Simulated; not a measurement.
C$_{2}$H$_{7}$BClN, SMILES `CC(Cl)BN`, relaxed with RKS PBE-D4/def2-SVP from a rough embedded geometry. The force threshold is 0.03 eV/Å; the program also tests the step.

Total charge 0; spin multiplicity 1.

Start:

```xyz
12

C    -0.161   -1.153   -1.062
C     0.631   -0.489   -0.002
Cl    2.312   -0.397   -0.511
B     0.115    1.014    0.292
N    -0.463    1.392    1.629
H     0.235   -2.254   -1.205
H    -1.219   -1.293   -0.737
H    -0.103   -0.669   -2.004
H     0.622   -1.070    0.927
H     0.074    1.762   -0.663
H    -0.787    2.365    1.519
H    -1.256    0.793    1.819
```

| step | energy (eV) | largest force (eV/Å) | largest move (Å) |
| --- | --- | --- | --- |
| 1 | -16859.4528 | 3.188 | 0.000 |
| 2 | -16859.9437 | 2.118 | 0.195 |
| 3 | -16860.1444 | 1.634 | 0.195 |
| 4 | -16860.2600 | 0.891 | 0.158 |
| 5 | -16860.3335 | 0.703 | 0.200 |
| 6 | -16860.3733 | 0.296 | 0.200 |
| 7 | -16860.3948 | 0.093 | 0.072 |
| 8 | -16860.3980 | 0.056 | 0.070 |
| 9 | -16860.4001 | 0.105 | 0.055 |
| 10 | -16860.4005 | 0.069 | 0.049 |
| 11 | -16860.4012 | 0.045 | 0.020 |
| 12 | -16860.4013 | 0.022 | 0.006 |

End:

```xyz
12

C    -0.133   -1.259   -1.178
C     0.412   -0.517    0.033
Cl    2.236   -0.306   -0.131
B    -0.077    0.987    0.205
N    -0.497    1.475    1.445
H     0.343   -2.254   -1.300
H    -1.227   -1.413   -1.058
H     0.029   -0.677   -2.107
H     0.287   -1.126    0.953
H    -0.088    1.735   -0.757
H    -0.776    2.445    1.596
H    -0.510    0.911    2.298
```

Hardware: 4 threads of a server CPU on a shared host. Wall time 18 s, peak host memory 0.15 GiB.

Hardware for the timed run behind this: 4 threads of Arm Neoverse V1. The machine was shared with other jobs. The program was a development build.
